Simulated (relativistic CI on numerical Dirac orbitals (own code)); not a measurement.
The 5f ions of charge 2+

Method of calculation: Dirac-Coulomb-Breit CI, orbitals from a KLI potential per configuration, model QED (radiative potential, 1s self-energy scaled to tabulated hydrogen-like ionisation energies), valence Slater integrals scaled by 0.75 (own radial code, finite nucleus).

Each species is treated in one configuration, given outside its closed core, with all valence electrons in the open shell. Radial values are for the open shell of highest l, unscaled and averaged over j; ζ includes the Breit term. Labels give the leading LS character, summed over repeated terms.

| Ion | Configuration | Its lowest level | LS weight (%) | g_J | g√(J(J+1)) | Next level | E (cm⁻¹) | ⟨r⟩ (bohr) | ⟨r²⟩ (bohr²) |
| --- | --- | --- | --- | --- | --- | --- | --- | --- | --- |
| Ac²⁺ | 5f | 2F°_5/2 | 100 | 0.856 | 2.53 | 2F°_7/2 | 2013.1 | 2.047 | 5.372 |
| Th²⁺ | 5f2 | 3H_4 | 92 | 0.817 | 3.65 | 3H_5 | 2644.1 | 1.822 | 4.207 |
| Pa²⁺ | 5f3 | 4I°_9/2 | 88 | 0.749 | 3.73 | 4I°_11/2 | 2802.6 | 1.67 | 3.512 |
| U²⁺ | 5f4 | 5I_4 | 87 | 0.629 | 2.81 | 5I_5 | 2531.9 | 1.558 | 3.038 |
| Np²⁺ | 5f5 | 6H°_5/2 | 74 | 0.379 | 1.12 | 6H°_7/2 | 2239.2 | 1.468 | 2.689 |
| Pu²⁺ | 5f6 | ? | ? | ? | ? | ? | ? | ? | ? |
| Am²⁺ | 5f7 | 8S°_7/2 | 81 | 1.938 | 7.69 | J = 7/2 (mixed) | 14939 | 1.331 | 2.199 |
| Cm²⁺ | 5f8 | 7F_6 | 73 | 1.446 | 9.37 | 7F_4 | 3515.6 | 1.277 | 2.019 |
| Bk²⁺ | 5f9 | 6H°_15/2 | 69 | 1.282 | 10.23 | J = 9/2 (mixed) | 5981.8 | 1.229 | 1.867 |
| Cf²⁺ | 5f10 | 5I_8 | 75 | 1.214 | 10.30 | 5I_7 | 9013.7 | 1.186 | 1.736 |
| Es²⁺ | 5f11 | 4I°_15/2 | 89 | 1.185 | 9.46 | J = 9/2 (mixed) | 7586.1 | 1.147 | 1.623 |
| Fm²⁺ | 5f12 | 3H_6 | 97 | 1.161 | 7.52 | 3F_4 | 2946.5 | 1.112 | 1.523 |
| Md²⁺ | 5f13 | 2F°_7/2 | 100 | 1.142 | 4.53 | 2F°_5/2 | 15783 | 1.08 | 1.435 |

Fill in the row of Pu²⁺.

Its lowest level 7F_0; LS weight (%) 50; g√(J(J+1)) 0.00; Next level 7F_1; E (cm⁻¹) 1919.1; ⟨r⟩ (bohr) 1.394; ⟨r²⟩ (bohr²) 2.418.

NIST ASD lists another ground level for Ac²⁺ (2S1/2), Th²⁺ (3H°4), Pa²⁺ (4I11/2).

With one configuration, terms of near-neutral atoms and ions can be 10 to 25 % off, and close levels can change places.

Cost: 13 timed runs behind this needed 0.12 to 0.18 s of wall time each (median 0.14 s), on one thread (processor not recorded).
